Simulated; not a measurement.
The numbers below are computed, except where a source is named.
Problem. Species: Cm4+. Configuration: [Rn] 5f6. Level of theory: scalar-relativistic Kohn-Sham, PBE, spin-unpolarised, spherical densities, point nucleus (a radial shooting solver on a logarithmic mesh with Libxc functionals). Some entries of the table are withheld. Estimate them.

| orbital | occ. | eigenvalue (hartree) | <r> (bohr) |
|---|---|---|---|
| 1s | 2 | -4741.653 | 0.01277 |
| 2s | 2 | -902.6129 | (1) |
| 2p | 6 | -737.4026 | 0.05065 |
| 3s | 2 | -232.2434 | (2) |
| 3p | 6 | -186.8916 | 0.1439 |
| 3d | 10 | -150.3568 | 0.1312 |
| 4s | 2 | -61.87566 | 0.2986 |
| 4p | 6 | -47.10163 | 0.3237 |
| 4d | 10 | -33.20612 | 0.3351 |
| 4f | 14 | -18.80438 | 0.3274 |
| 5s | 2 | (3) | (4) |
| 5p | 6 | -10.60263 | 0.6916 |
| 5d | 10 | -5.94575 | 0.8018 |
| 6s | 2 | -3.48833 | 1.321 |
| 6p | 6 | -2.32422 | 1.603 |
| 5f | 6 | -1.69537 | 1.146 |

Solution. 
(1) 2s <r> (bohr): 0.05363
(2) 3s <r> (bohr): 0.1385
(3) 5s eigenvalue (hartree): -15.26879
(4) 5s <r> (bohr): 0.6125

Cost: the calculation behind this took 0.2 s of wall time on one thread (processor not recorded).
